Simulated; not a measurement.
Q: Hs IV, configuration [Rn] 5f14 6d4 7s1. All-electron calculation, Dirac Kohn-Sham, OLYP, spin-unpolarised, spherical densities, point nucleus; open shells fill j = l - 1/2 first. Program: a radial shooting solver on a logarithmic mesh with Libxc functionals. Some entries of the table are withheld. Estimate them.

orbital  occ.  eigenvalue (hartree)  <1/r> (bohr^-1)  <r^2> (bohr^2)
1s1/2       2             -6413.151            173.9       0.0001582
2s1/2       2             -1281.526            45.85        0.002267
2p1/2       2             -1240.016              (1)        0.001494
2p3/2       4             -914.2656              (2)        0.002647
3s1/2       2             -340.3220            16.13         0.01492
3p1/2       2             -321.8907            15.95         0.01317
3p3/2       4             -243.7247            11.16         0.01917
3d3/2       4             -217.3224            11.06         0.01408
3d5/2       6             -203.4132            10.30         0.01561
4s1/2       2             -95.78216            6.863         0.06736
4p1/2       2             -87.19753              (3)         0.06596
4p3/2       4             -65.24414              (4)         0.09053
4d3/2       4             -52.54733            4.920         0.08652
4d5/2       6             -48.88208            4.649         0.09362
4f5/2       6             -32.16504            4.430             (5)
4f7/2       8             -31.10275            4.329             (6)
5s1/2       2             -24.60375            3.148          0.2649
5p1/2       2             -20.91934            3.023          0.2782
5p3/2       4             -14.82253            2.389          0.3806
5d3/2       4              -9.64621            2.180          0.4389
5d5/2       6              -8.77035            2.068          0.4770
6s1/2       2              -4.99456            1.359           1.165
6p1/2       2              -3.76524            1.237           1.371
5f5/2       6              -2.79600            1.653          0.7335
5f7/2       8              -2.62986            1.609          0.7723
6p3/2       4              -2.61848           0.9705           2.019
6d3/2       4                   (7)           0.7292           3.503
7s1/2       1              -1.20643           0.5382           6.384
6d5/2       0                   (8)           0.6860           3.914
7p1/2       0              -0.92281           0.4576           8.666
7p3/2       0              -0.76332           0.3750           12.31
7d3/2       0              -0.48792           0.2835           21.66

A: 
(1) 2p1/2 <1/r> (bohr^-1): 45.50
(2) 2p3/2 <1/r> (bohr^-1): 27.52
(3) 4p1/2 <1/r> (bohr^-1): 6.721
(4) 4p3/2 <1/r> (bohr^-1): 5.086
(5) 4f5/2 <r^2> (bohr^2): 0.08137
(6) 4f7/2 <r^2> (bohr^2): 0.08453
(7) 6d3/2 eigenvalue (hartree): -1.27991
(8) 6d5/2 eigenvalue (hartree): -1.18741

The run behind this took 0.23 s on one thread (processor not recorded).
